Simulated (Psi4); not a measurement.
The Psi4 input:
```
memory 2 GB

molecule {
0 1
  O     0.71655418    1.18982663   -0.84296995
  Si   -0.00000000   -0.00000000    0.00000000
  O    -1.02814201    0.71678285    1.03386749
  O    -0.68738808   -0.99172487   -1.08798669
  O     0.99897591   -0.91488460    0.89708915
  H     1.01009778    1.96488292   -0.37378436
  H    -1.39938075    0.19534961    1.73906562
  H    -1.15878807   -0.60533841   -1.81976724
  H     1.54807104   -1.55489412    0.45448598
}

set basis sto-3g

energy('cam-b3lyp')
print_variables()
```

Problem. What dipole moment does CAM-B3LYP/STO-3G (Psi4) give?

Solution. 0.00 D

Problem. What nuclear repulsion energy does CAM-B3LYP/STO-3G give?

Solution. 270.7934 Eh

Problem. Estimate the total energy that CAM-B3LYP/STO-3G returns for this input.

Solution. -585.102438 Ha

Problem. Give the number of basis functions at the level CAM-B3LYP/STO-3G.

Solution. 33
